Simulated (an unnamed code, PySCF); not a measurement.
CH5Si (SMILES C[SiH2]), doublet, at a GFN2-xTB geometry. Base run: CASSCF(5,5)/def2-SVP (PySCF).

PySCF was given this input:
```python
from pyscf import gto, scf, mcscf
import numpy

mol = gto.M(
    atom='''
C    -0.009619    0.085584   -1.207927
Si    0.006934    0.023373    0.684427
H    -0.034321   -0.918997   -1.628565
H    -0.879928    0.618393   -1.581170
H     0.874747    0.582172   -1.597709
H    -1.215595   -0.536052    1.247971
H     1.215737   -0.586242    1.225054
''',
    basis='def2-svp',
    charge=0,
    spin=1,
    verbose=4,
)

mf = scf.ROHF(mol)
mf.kernel()
mc = mcscf.CASSCF(mf, 5, 5)
mc.fix_spin_(ss=0.75)
mc.kernel()
occ = numpy.linalg.eigvalsh(mc.fcisolver.make_rdm1(mc.ci, mc.ncas, mc.nelecas))[::-1]
ss = mc.fcisolver.spin_square(mc.ci, mc.ncas, mc.nelecas)[0]
print('natural occupations', occ.round(4), ' <S^2>', round(ss, 4))
```

Programs used: unnamed code, PySCF; a row that names a program was run with it.

Variants of this job, named by their change:

```json
[
 {"change": "base", "ΔE vs base (mEh)": "0.000", "natural occupations": "1.99 1.98 1.00 0.02 0.01", "<S^2> of the state": "0.75", "outcome": "converged"},
 {"change": "active space = 3 electrons, 4 orbitals", "ΔE vs base (mEh)": "?", "natural occupations": "?", "<S^2> of the state": "0.75", "outcome": "converged"},
 {"change": "active space = 9 electrons, 8 orbitals", "ΔE vs base (mEh)": "-22.190", "natural occupations": "2.00 1.99 1.98 1.98 1.00 0.03 0.02 0.02", "<S^2> of the state": "0.75", "outcome": "converged"},
 {"change": "orbitals = fixed (CASCI)", "ΔE vs base (mEh)": "17.035", "natural occupations": "2.00 2.00 1.00 0.00 0.00", "<S^2> of the state": "0.75", "outcome": "converged"},
 {"change": "orbitals = fixed (CASCI); correction = SC-NEVPT2", "ΔE vs base (mEh)": "-227.8", "natural occupations": "2.00 2.00 1.00 0.00 0.00", "<S^2> of the state": "0.75", "outcome": "converged"},
 {"change": "active space = 5 electrons, 7 orbitals", "ΔE vs base (mEh)": "?", "natural occupations": "?", "<S^2> of the state": "0.75", "outcome": "converged"},
 {"change": "fix_spin_ = off", "ΔE vs base (mEh)": "0.000", "natural occupations": "1.99 1.98 1.00 0.02 0.01", "<S^2> of the state": "0.75", "outcome": "converged"},
 {"change": "code = unnamed", "ΔE vs base (mEh)": "?", "natural occupations": "-", "<S^2> of the state": "-", "outcome": "converged"},
 {"change": "code = unnamed; correction = SC-NEVPT2, all electrons", "ΔE vs base (mEh)": "-225.2", "natural occupations": "-", "<S^2> of the state": "-", "outcome": "converged"},
 {"change": "state_average = 2 states", "ΔE vs base (mEh)": "-", "natural occupations": "-", "<S^2> of the state": "-", "outcome": "not converged"},
 {"change": "conv_tol = 1e-5", "ΔE vs base (mEh)": "0.379", "natural occupations": "1.99 1.98 1.00 0.02 0.01", "<S^2> of the state": "0.75", "outcome": "converged"}
]
```

Fill in the missing entries.


- active space = 3 electrons, 4 orbitals, ΔE vs base (mEh): 2.153
- active space = 3 electrons, 4 orbitals, natural occupations: 1.98 1.00 0.02 0.00
- active space = 5 electrons, 7 orbitals, ΔE vs base (mEh): -20.889
- active space = 5 electrons, 7 orbitals, natural occupations: 1.98 1.97 1.00 0.02 0.01 0.01 0.01
- code = unnamed, ΔE vs base (mEh): -14.053

Active orbitals are taken around the Fermi level unless the row says otherwise; CASSCF can end in different local minima, and two programs can end on different orbitals. State-averaged rows give the lowest state.

Open shells are given as the SCF converged; they aren't shown to be the lowest states, and a large step between rows can be another state.
